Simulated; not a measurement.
All-electron atom: a nucleus of charge 85.9 with 83 electrons in [Hg] 6p3. Method: Dirac Kohn-Sham, PBE, spin-unpolarised, spherical densities, point nucleus; open shells are shared between the two j in proportion to 2j + 1; computed with a radial shooting solver on a logarithmic mesh with Libxc functionals.

Normalised radial functions P(r) = r R(r) (large component), r in bohr:

r,6p1/2
0.0006814,0.0044
0.0009161,0.0058
0.001232,0.0077
0.001669,0.0105
0.002244,0.0143
0.003017,0.0196
0.004057,0.0272
0.005498,0.0383
0.007392,0.0531
0.009939,0.0727
0.01347,0.0972
0.01811,0.1220
0.02435,0.1396
0.033,0.1348
0.04436,0.0889
0.05965,-0.0068
0.08019,-0.1276
0.1087,-0.1973
0.1461,-0.1168
0.1965,0.1054
0.2662,0.2779
0.358,0.1507
0.4813,-0.2158
0.6522,-0.4299
0.8769,-0.1688
1.179,0.3870
1.585,0.7849
2.148,0.7660
2.888,0.4575
3.883,0.1664
5.263,0.0311
7.076,0.0027

6p1/2: eigenvalue -36.814 eV, 4 radial nodes at r = 0.0586, 0.173, 0.408, 0.965 bohr, <r> = 2.03 bohr, 90 % of the charge inside 2.91 bohr.

Run time: the calculation behind this needed 0.25 s of wall time on one thread (processor not recorded).
